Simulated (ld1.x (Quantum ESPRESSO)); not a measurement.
## chromium TM: all-electron and pseudo phase curves

* Element: Cr
* Generator: ld1.x (Quantum ESPRESSO) 7.5
* Type: norm-conserving Troullier–Martins (Kleinman–Bylander form)
* Functional: LDA (PZ)
* Relativity: scalar-relativistic
* Frozen core: [Ne]
* Valence charge: 14
* Reference configuration: 3s2 3p6 3d5 4s1 4p0
* Partial waves: 3s (bound): rc 1.25 bohr; 3p (bound): rc 1.20 bohr; 3d (bound): rc 2.20 bohr
* Local potential: all-electron potential smoothed inside 1.90 bohr (lloc = -1)
* Core correction: Bessel-smoothed model core inside 1.00 bohr

Occupied shells without a wave of their own: 4s. They enter only through the test configuration that unscreens the potential, and ld1.x also counts them in the model core charge.

The phase is arctan(r·u′/u) with u = r·R(r), unwrapped; energies in Ry, scanned from -7 to 5 Ry. A pole is an energy at which the radial function vanishes at the test radius. The pseudo phase is shifted by a multiple of π to meet the all-electron one at the reference energy, and phase errors are pseudo minus all-electron; the curves can meet again beyond the range given. Levels narrower than the energy grid can be missing from the lists of poles.

Q: For each channel, where are the poles, and over which energies does the pseudopotential scatter like the atom?

A:

```
channel  radius (bohr)  reference energy (Ry)  poles, all-electron  poles, pseudo  unbroken range about the reference energy with phases within 0.05 rad  phase error 1 Ry above the reference energy (rad)
      s           2.41                  -5.41          -5.38, 2.87    -5.38, 2.60                                                             below -0.3                                             +0.000
      p           2.41                  -3.33          -3.27, 3.91    -3.27, 4.22                                                              below 0.2                                             +0.001
      d           2.41                  -0.23                 0.09           0.10                                                              below 1.2                                             +0.022
```

ld1.x takes every shell without a wave as core, so the model core holds the 4s electrons as well and exchange and correlation see them twice. This cancels in the reference configuration, but the file is broken for other ones, and its errors say nothing about a proper core correction.

Phases in the d channel:

| E (Ry) | all-electron | pseudo |
| --- | --- | --- |
| -7.00 | 1.416 | 1.416 |
| -6.48 | 1.410 | 1.410 |
| -5.96 | 1.403 | 1.403 |
| -5.44 | 1.395 | 1.395 |
| -4.92 | 1.387 | 1.387 |
| -4.40 | 1.376 | 1.377 |
| -3.88 | 1.364 | 1.364 |
| -3.36 | 1.349 | 1.349 |
| -2.84 | 1.329 | 1.330 |
| -2.32 | 1.303 | 1.304 |
| -1.80 | 1.265 | 1.267 |
| -1.28 | 1.197 | 1.200 |
| -0.76 | 1.011 | 1.017 |
| -0.24 | -0.854 | -0.854 |
| 0.28 | -1.688 | -1.678 |
| 0.80 | -1.862 | -1.839 |
| 1.32 | -2.037 | -1.980 |
| 1.84 | -2.375 | -2.199 |
| 2.36 | -3.222 | -2.680 |
| 2.88 | -4.061 | -3.560 |
| 3.40 | -4.384 | -4.134 |
| 3.92 | -4.528 | -4.377 |
| 4.44 | -4.611 | -4.499 |
| 4.96 | -4.667 | -4.573 |

Cost: the run behind this needed 2.3 s of wall time on one thread (processor not recorded).
